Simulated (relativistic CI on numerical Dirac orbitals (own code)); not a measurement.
Line list: Forbidden lines, No XLIV

These numbers are calculated, not measured: Dirac-Coulomb-Breit CI, separate exchange-only KLI orbitals for each configuration, model QED, unscaled Slater integrals (own radial code, finite nucleus).

Configuration list (outside the closed core [Ar] 3d10): 4s²4p⁶4d¹⁰4f¹³, 4s²4p⁶4d⁹4f¹⁴, 4s²4p⁶4d¹⁰4f¹²5s, 4s²4p⁶4d¹⁰4f¹¹5s², 4s²4p⁶4d¹⁰4f¹²5p, 4s²4p⁵4d¹⁰4f¹⁴, 4s²4p⁶4d¹⁰4f¹¹5s5p, 4s²4p⁶4d¹⁰4f¹²5d, 4s²4p⁶4d⁹4f¹³5s, 4s²4p⁶4d¹⁰4f¹¹5p², 4s²4p⁶4d⁹4f¹²5s², 4s4p⁶4d¹⁰4f¹⁴, 4s²4p⁶4d⁸4f¹⁴5s, 4s²4p⁶4d¹⁰4f¹²5f, 4s²4p⁶4d⁹4f¹³5p, 4s²4p⁶4d¹⁰4f¹²6s. Levels of other configurations are missing.

| λ vac (nm) | Lower | Upper | Type | A (s⁻¹) | E lower (eV) | E upper (eV) |
| --- | --- | --- | --- | --- | --- | --- |
| 37.859 | 4s²4p⁶4d¹⁰4f¹²5s ⁴H13/2 [3] | 4s²4p⁶4d¹⁰4f¹²5s ²I13/2 [18] | M1 | 3.16e+04 | 303.482 | 336.231 |
| 39.990 | 4s²4p⁶4d¹⁰4f¹²5s ⁴P3/2 [20] | 4s²4p⁶4d¹⁰4f¹²5s ²S1/2 [26] | M1 | 2.02e+05 | 338.511 | 369.514 |
| 40.009 | 4s²4p⁶4d¹⁰4f¹²5s ²H11/2 [4] | 4s²4p⁶4d¹⁰4f¹²5s ²I11/2 [19] | M1 | 2.94e+04 | 305.366 | 336.355 |
| 47.508 | 4s²4p⁶4d¹⁰4f¹²5s ⁴F5/2 [14] | 4s²4p⁶4d¹⁰4f¹²5s ²D3/2 [24] | M1 | 1.36e+05 | 328.649 | 354.747 |
| 48.534 | 4s²4p⁶4d¹⁰4f¹²5s ²D5/2 [7] | 4s²4p⁶4d¹⁰4f¹²5s ⁴P3/2 [20] | M1 | 5.51e+04 | 312.965 | 338.511 |
| 52.010 | 4s²4p⁶4d¹⁰4f¹²5s ⁴H11/2 [11] | 4s²4p⁶4d¹⁰4f¹²5s ²H9/2 [23] | M1 | 1.47e+05 | 325.492 | 349.331 |
| 52.391 | 4s²4p⁶4d¹⁰4f¹¹5s² ⁴I°13/2 [104] | 4s²4p⁶4d¹⁰4f¹¹5s² ⁴I°11/2 [120] | M1 | 2.33e+05 | 641.895 | 665.561 |
| 53.211 | 4s²4p⁶4d¹⁰4f¹²5s ⁴F9/2 [5] | 4s²4p⁶4d¹⁰4f¹²5s ²F7/2 [15] | M1 | 6.43e+04 | 305.675 | 328.975 |
| 54.734 | 4s²4p⁶4d¹⁰4f¹²5s ⁴H9/2 [10] | 4s²4p⁶4d¹⁰4f¹²5s ⁴H7/2 [22] | M1 | 1.35e+05 | 325.474 | 348.126 |
| 55.572 | 4s²4p⁶4d¹⁰4f¹²5s ⁴F9/2 [5] | 4s²4p⁶4d¹⁰4f¹²5s ²G9/2 [13] | M1 | 5.03e+04 | 305.675 | 327.985 |
| 56.330 | 4s²4p⁶4d¹⁰4f¹²5s ⁴H13/2 [3] | 4s²4p⁶4d¹⁰4f¹²5s ⁴H11/2 [11] | M1 | 1.25e+05 | 303.482 | 325.492 |
| 56.426 | 4s²4p⁶4d¹⁰4f¹³ ²F°7/2 [1] | 4s²4p⁶4d¹⁰4f¹³ ²F°5/2 [2] | M1 | 8.51e+04 | 0.000 | 21.973 |
| 56.939 | 4s²4p⁶4d¹⁰4f¹²5s ²F7/2 [6] | 4s²4p⁶4d¹⁰4f¹²5s ⁴F5/2 [14] | M1 | 8.58e+04 | 306.875 | 328.649 |
| 57.113 | 4s²4p⁶4d¹⁰4f¹²5s ⁴F9/2 [5] | 4s²4p⁶4d¹⁰4f¹²5s ⁴F7/2 [12] | M1 | 2.64e+04 | 305.675 | 327.383 |
| 57.446 | 4s²4p⁶4d¹⁰4f¹²5s ²D3/2 [8] | 4s²4p⁶4d¹⁰4f¹²5s ⁴F3/2 [17] | M1 | 6.82e+04 | 313.278 | 334.861 |
| 57.683 | 4s²4p⁶4d¹⁰4f¹²5s ²D5/2 [7] | 4s²4p⁶4d¹⁰4f¹²5s ⁴P5/2 [16] | M1 | 6.69e+04 | 312.965 | 334.459 |
| 58.084 | 4s²4p⁶4d¹⁰4f¹²5s ²G9/2 [13] | 4s²4p⁶4d¹⁰4f¹²5s ²H9/2 [23] | M1 | 3.57e+04 | 327.985 | 349.331 |
| 59.882 | 4s²4p⁶4d¹⁰4f¹¹5s² ⁴I°15/2 [98] | 4s²4p⁶4d¹⁰4f¹¹5s² ⁴I°13/2 [104] | M1 | 1.46e+05 | 621.191 | 641.895 |
| 60.454 | 4s²4p⁶4d¹⁰4f¹²5s ²F7/2 [6] | 4s²4p⁶4d¹⁰4f¹²5s ⁴F7/2 [12] | M1 | 3.93e+04 | 306.875 | 327.383 |
| 61.660 | 4s²4p⁶4d¹⁰4f¹²5s ²H11/2 [4] | 4s²4p⁶4d¹⁰4f¹²5s ⁴H9/2 [10] | M1 | 1.07e+05 | 305.366 | 325.474 |

Terms are leading LS components. Brackets give the number of a level in order of energy, since labels repeat. The list gives strong lines, with weight on those to low levels, among the lowest 200 of 1749 levels, so that lines to higher ones, which can be the strongest, are missing. Levels whose partners in the same complex of configurations lie outside the list can be far off, and so can their lines. Rates are taken at the computed energies, electric ones in the length gauge.

At this charge energies of transitions that change n are usually good to better than 1 %, and those within a shell (Δn = 0) to a few per cent.

LS names give the leading component of a level, which can be under half, so a name can repeat, a term be missing and a line seem to break the LS rules.

The run behind this needed 2.9 s on one thread (processor not recorded).
